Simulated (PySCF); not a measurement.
**How the method moves the HOMO and LUMO of `C#C[SiH2][AsH2]`**

C₂H₅AsSi.
SMILES with atom numbers: `[CH:1]#[C:2][SiH2:3][AsH2:4]` (hydrogens: H5 on C1; H6, H7 on Si3; H8, H9 on As4)

Geometry (PBE0-D3(BJ)/def2-SVP, Å), atoms numbered from 1 in this order:
```xyz
9
C2H5AsSi angstrom
C     -2.195    0.459    1.260
C     -1.246   -0.088    0.731
Si     0.219   -0.853   -0.063
As     2.001    0.704    0.078
H     -3.042    0.934    1.724
H      0.601   -2.085    0.689
H     -0.129   -1.224   -1.466
H      2.830   -0.085   -0.934
H      1.382    1.573   -1.012
```

Basis pcSseg-2 throughout (PySCF), one geometry. One conformer (not necessarily the lowest) at the PBE0-D3(BJ)/def2-SVP geometry, without solvent, vibrations or thermal averaging. The calculation is non-relativistic, for arsenic too.

Q: How do the orbital energies, the gap and the dipole change with the method?

A: 
| method | kind | HOMO (eV) | LUMO (eV) | gap (eV) | μ (D) | SCF cycles |
| --- | --- | --- | --- | --- | --- | --- |
| BLYP | GGA | -6.33 | -1.28 | 5.05 | 0.36 | 13 |
| B97-D | GGA | -6.45 | -1.32 | 5.13 | 0.40 | 13 |
| OPBE | GGA | -6.48 | -1.32 | 5.16 | 0.41 | 13 |
| PBE | GGA | -6.49 | -1.43 | 5.06 | 0.38 | 13 |
| KT3 | GGA | -6.53 | -1.38 | 5.14 | 0.35 | 13 |
| KT2 | GGA | -6.53 | -1.44 | 5.09 | 0.36 | 13 |
| BP86 | GGA | -6.59 | -1.50 | 5.08 | 0.39 | 13 |
| LDA | LDA | -6.61 | -1.64 | 4.97 | 0.41 | 14 |
| B97-2 | global hybrid | -7.29 | -0.57 | 6.72 | 0.43 | 12 |
| B3LYP | global hybrid | -7.32 | -0.75 | 6.57 | 0.40 | 12 |
| PBE0 | global hybrid | -7.52 | -0.56 | 6.97 | 0.44 | 12 |
| mPW1PW91 | global hybrid | -7.55 | -0.56 | 6.99 | 0.44 | 12 |
| BHandHLYP | global hybrid | -8.43 | 0.39 | 8.82 | 0.47 | 12 |
| CAM-B3LYP | range-separated hybrid | -8.74 | 0.48 | 9.22 | 0.45 | 11 |
| wB97X-D | range-separated hybrid | -9.26 | 1.16 | 10.42 | 0.46 | 12 |
| HF | Hartree–Fock | -9.83 | 2.60 | 12.44 | 0.62 | 11 |
| LC-wPBE | range-separated hybrid | -10.04 | 1.56 | 11.60 | 0.53 | 12 |

The HOMO spans 3.71 eV, from BLYP down to LC-wPBE, and the gap runs from 4.97 eV (LDA) to 12.44 eV (HF). Over the methods BLYP (0 %), B97-D (0 %), OPBE (0 %), PBE (0 %), KT3 (0 %), KT2 (0 %), BP86 (0 %), LDA (0 %), B97-2 (21 %), B3LYP (20 %), PBE0 (25 %), mPW1PW91 (25 %), BHandHLYP (50 %), HF (100 %), a straight line through the gap against the share of exact exchange rises by 0.74 eV for each 10 % (correlation coefficient 1.000). The dipole ranges from 0.35 D (KT3) to 0.62 D (HF). This basis has no diffuse functions.

Time and hardware: 17 timed runs behind this (inputs of 9 atoms) needed 16 to 41 s of wall time each (median 31 s), on one thread of Arm Neoverse V1. Of these: HF/pcSseg-2 NMR shielding, 16 s; BHandHLYP/pcSseg-2 NMR shielding, 23 s; LDA/pcSseg-2 NMR shielding, 29 s; BLYP/pcSseg-2 NMR shielding, 31 s; KT2/pcSseg-2 NMR shielding, 31 s; LC-wPBE/pcSseg-2 NMR shielding, 41 s. Each time covers all that its run computed. The hosts were shared, so the times are rough.
